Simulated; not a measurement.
Numerical settings for the thorium ion Th45+, [Kr] 4d9. All-electron calculation, scalar-relativistic Kohn-Sham, PBEsol, spin-polarised, spherical densities, finite nucleus; open shells are filled with parallel spins first (spin-orbit coupling, left out, can overturn this in heavy ions); Fermi nuclear charge, rms radius 5.7848 fm. Program: a radial shooting solver on a logarithmic mesh with Libxc functionals. The defaults (mesh step 0.008 in ln r, mesh end at 40 bohr or more with all orbitals vanishing there, Anderson mixing 0.5 over 9 steps, residual threshold near 1e-9 with the energy settled to 1e-9 hartree or 1e-11 of itself, here a cap of 52 iterations) give E = -25115.902 hartree and 4d at -2446.8 eV in 13 iterations. Run on one thread of a shared host, so times are rough (Intel(R) Xeon(R) 6975P-C): 0.15 s of CPU time, 0.15 s wall, 13 iterations on 2189 mesh points. Changes against that run (0 stands for a change within the tolerance of the run):

| setting | iterations | converged | E (mhartree) | e(4d) (meV) | CPU (s) |
|---|---|---|---|---|---|
| mesh step in ln r 0.08 | 2 | no | diverged | - | 0.01 |
| mesh step in ln r 0.012 | 13 | yes | 0 | 0 | 0.1 |
| mesh step in ln r 0.03 | 13 | yes | +0.00771 | +0.00455 | 0.04 |
| mesh end (bohr) 5 | 13 | yes | 0 | 0 | 0.13 |
| mesh end (bohr) 3 | 13 | yes | 0 | 0 | 0.14 |
| residual threshold 0.01 | 9 | yes | -0.0017 | -0.402 | 0.11 |
| residual threshold 1e-16 | 52 | no | 0 | 0 | 0.26 |
| mixing 1 | 10 | yes | 0 | 0 | 0.11 |
| linear mixing, mixing 0.8 | 15 | yes | 0 | 0 | 0.15 |
| linear mixing, mixing 0.05 | 52 | no | -404 | -5.72e+04 | 0.62 |
| mixing history 2 | 19 | yes | 0 | 0 | 0.18 |
| iteration cap 2 | 2 | no | +6.93e+04 | -8.13e+05 | 0.03 |

No run marked as converged misses the energy by more than 1 mhartree. A mesh that ends early acts as a hard wall.
